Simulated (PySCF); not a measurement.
## Two-dimensional NMR puzzle

Compound of formula C₆H₇F₂NSi. Correlations simulated from computed shifts and the bond graph:

HSQC (one-bond C–H):
```tsv
δH	δC
6.32	123.0
6.29	140.7
6.05	140.7
3.31	43.0
3.27	43.0
```

COSY cross peaks (H two or three bonds apart, from the bond graph; peaks can be absent where the dihedral angle is near 90°):
```tsv
δH	δH
6.29	6.05
5.45	5.23
3.31	3.27
```

HMBC (two and three bonds, from the bond graph):
```tsv
δH	δC
6.32	125.1, 43.0, 26.5
6.29	150.6, 43.0
6.05	150.6, 43.0
5.45	150.6, 140.7, 125.1, 123.0, 43.0, 26.5
5.23	150.6, 140.7, 125.1, 123.0, 43.0, 26.5
3.31	150.6, 140.7, 125.1, 123.0, 26.5
3.27	150.6, 140.7, 125.1, 123.0, 26.5
```

Carbons without hydrogens: δ 150.6, 125.1, 26.5.

PySCF 2.14.0 with density-fitted response routines calculation with structure optimised with GFN2-xTB and shieldings: GIAO PBE0/pcSseg-1; relativity neglected, a single conformation, gas phase.

Chemical shifts δ = σref − σ; TMS for $^{1}$H, $^{13}$C, all at this level.

Exchangeable hydrogens are left out of these lists.

Assemble the structure.

Results:

SMILES C1(=C)C[C@@](C#N)(C(F)F)[SiH2]1.

Mapped SMILES: `[CH2:1]=[C:2]1[CH2:3][C@@:4]([C:5]#[N:6])([CH:7]([F:8])[F:9])[SiH2:10]1`. Hydrogens are named by the atom that carries them. Ha(C1) is cis to C3; Ha(C3), Ha(Si10) are pro-R; Hb(C3), Hb(Si10) are pro-S; Hb(C1) is trans to C3.

δC 150.6 is C2, a fully substituted alkene carbon. δC 140.7 is C1, a terminal =CH2 carbon (δH 6.29, 6.05). δC 125.1 is C5, a nitrile carbon. δC 123.0 is C7, an sp3 CH bonded to 2 F (δH 6.32). δC 43.0 is C3, an allylic sp3 CH2 (δH 3.27, 3.31). δC 26.5 is C4, a fully substituted sp3 carbon bonded to Si, α to a nitrile. HMBC from δH 6.32 reaches the proton-free carbons C5, C4. HMBC from δH 6.29 reaches the proton-free carbon C2. HMBC from δH 6.05 reaches the proton-free carbon C2. HMBC from δH 5.45 reaches the proton-free carbons C2, C5, C4. COSY links 6.29–6.05, 5.45–5.23, 3.31–3.27.

The data come from this structure; uniqueness wasn't tested.

Shifts are as computed. Against solution values, carbons near 30 ppm lie about +3 ppm off and those near 130 ppm about +5 ppm. Of 1211 compounds with measured shifts, 218 miss one by over three times the rms of a fit or turn the order of signals round; such compounds aren't used in these exercises.

The PBE0/pcSseg-1 NMR shielding run behind this (17 atoms in its input) took 77 s of wall time on one thread of Arm Neoverse N1, with a peak memory of 0.94 GiB. The host was shared with other jobs, which can slow a run.
